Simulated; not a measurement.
nido-2,3-C2B4H8 (F for H, site a on B) (C2H7B4F), relaxed as a singlet with RKS B3LYP-D4/def2-SVP, starting from the GFN2-xTB geometry. Force threshold 0.02 eV/Å.

Start:

```xyz
14

B     1.388    0.153    0.180
B    -1.394    0.073    0.328
B    -0.038    1.305    0.307
B    -0.094    0.087   -0.919
C     0.749   -1.199    0.007
C    -0.672   -1.235    0.094
F     2.682    0.466   -0.083
H     1.262   -2.072   -0.377
H    -2.549    0.224    0.221
H    -0.075    2.469    0.197
H    -0.149    0.056   -2.082
H    -1.164   -2.147   -0.222
H     0.957    0.943    1.131
H    -0.904    0.877    1.218
```

```tsv
step	energy (eV)	largest force component (eV/Å)	SCF passes
1	-7606.6403	1.020	16
2	-7606.7680	0.460	20
3	-7606.7861	0.125	21
4	-7606.7880	0.038	22
5	-7606.7882	0.026	14
6	-7606.7882	0.007	14
```

Force components are those of the run's own axes.

End:

```xyz
14

B     1.384    0.158    0.159
B    -1.382    0.069    0.315
B    -0.037    1.269    0.302
B    -0.083    0.018   -0.904
C     0.757   -1.218    0.042
C    -0.666   -1.260    0.133
F     2.647    0.536   -0.127
H     1.293   -2.065   -0.396
H    -2.545    0.321    0.189
H    -0.068    2.457    0.176
H    -0.139    0.084   -2.094
H    -1.189   -2.149   -0.231
H     0.914    0.913    1.174
H    -0.884    0.867    1.262
```

By distances, no bond broke or formed. The bond that changes most is B1–H13, from 1.31 to 1.35 Å (atoms count from 1).

No frequencies were taken in this run, so the end may be a saddle point.

Run time 13 s (4 threads of Arm Neoverse V1 on a shared host).
